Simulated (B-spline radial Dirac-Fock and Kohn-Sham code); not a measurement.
Form factor and incoherent scattering function of Th¹⁸⁺

System: thorium as Th¹⁸⁺, configuration [Xe] 4f14 5d4.

These are calculated numbers from an atomic code on a B-spline grid; the model is configuration-average Dirac-Fock orbitals. f₀ is the Fourier transform of the spherical electron density, S the Waller-Hartree incoherent function, and s = sin θ/λ. The electron scattering factor follows from the Mott-Bethe formula f_e = 0.023934 Å⁻¹·(Z − f₀)/s².

```csv
s (Å⁻¹),f₀,S,f_e (Å)
0,72.000,0.000,–
0.04,71.845,0.132,271.578
0.05,71.758,0.206,174.642
0.06,71.652,0.296,121.984
0.07,71.527,0.402,90.230
0.08,71.384,0.523,69.619
0.1,71.042,0.809,45.374
0.12,70.629,1.150,32.196
0.15,69.882,1.759,21.400
0.18,68.993,2.467,15.518
0.22,67.606,3.539,11.074
0.26,66.021,4.718,8.490
0.32,63.352,6.609,6.228
0.39,59.945,8.886,4.729
0.47,55.889,11.468,3.696
0.57,50.906,14.588,2.880
0.69,45.419,18.146,2.241
0.84,39.572,22.249,1.711
1.02,33.907,26.519,1.290
1.24,28.414,30.830,0.959
1.51,23.178,35.296,0.701
1.83,18.780,39.948,0.509
2.23,15.454,45.027,0.359
```

f₀ starts at the number of electrons, 72, and has fallen to half at s ≈ 0.95 Å⁻¹. The sum of ⟨r²⟩ over the electrons is 13.18 bohr². For an ion f_e diverges as s goes to zero, because of the net charge.
